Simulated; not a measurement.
Correlation energies from several functionals, in hartree. Species: He [He]; P8+ [He] 2s2 2p3; Ag [Kr] 4d10 5s1. Calculated with a radial shooting solver on a logarithmic mesh with Libxc functionals: non-relativistic Kohn-Sham, exchange-only LDA, spin-polarised, spherical densities, point nucleus. Every spin shell is full or empty, so the densities are truly spherical. Functionals are evaluated on that one density, not self-consistently.

| functional | He | P8+ | Ag |
|---|---|---|---|
| PW92 | -0.11055 | -0.59654 | -4.4377 |
| VWN5 | -0.11092 | -0.59973 | -4.4573 |
| PZ | -0.11039 | -0.58556 | -4.4352 |
| Wigner | -0.095166 | -0.28980 | -2.4899 |
| PBE | -0.040776 | -0.21188 | -2.4683 |
| PBEsol | -0.051251 | -0.25907 | -2.7966 |
| LYP | -0.043400 | -0.25204 | -2.3631 |
| P86 | -0.042864 | -0.26031 | -2.7976 |
| PW91 | -0.044591 | -0.24821 | -2.6664 |
| AM05 | -0.096127 | -0.53441 | -4.1290 |
| TPSS | -0.042074 | -0.21752 | -2.4691 |
| revTPSS | -0.045208 | -0.22337 | -2.5002 |
| r2SCAN | -0.037539 | -0.21854 | -2.4886 |
| B95 | -0.041166 | -0.27738 | -2.9915 |
| Tao-Mo | -0.028407 | -0.18541 | -2.3821 |

Run times: 3 timed runs behind this needed 0.06 to 0.19 s of wall time each, on one thread (processor not recorded).
